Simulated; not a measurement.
Values are calculated unless marked as measured or tabulated.
Nb2+, configuration [Kr] 4d3. Level of theory: non-relativistic Kohn-Sham, exchange-only B88, spin-polarised, spherical densities, point nucleus; open shells are filled with parallel spins first (spin-orbit coupling, left out, can overturn this in heavy ions); relativity is left out, which matters for an element this heavy (a radial shooting solver on a logarithmic mesh with Libxc functionals).

X-ray form factor f0, the Fourier transform of the density (f0(0) = 39):

sin(theta)/lambda (1/angstrom),f0 (electrons)
0.05,38.436
0.1,36.892
0.15,34.720
0.2,32.294
0.25,29.893
0.3,27.677
0.4,24.006
0.5,21.238
0.6,19.047
0.8,15.414
1,12.303
1.25,9.321
1.5,7.414
2,5.581

Time and hardware: the calculation behind this took 0.24 s (wall time) on one thread (processor not recorded).
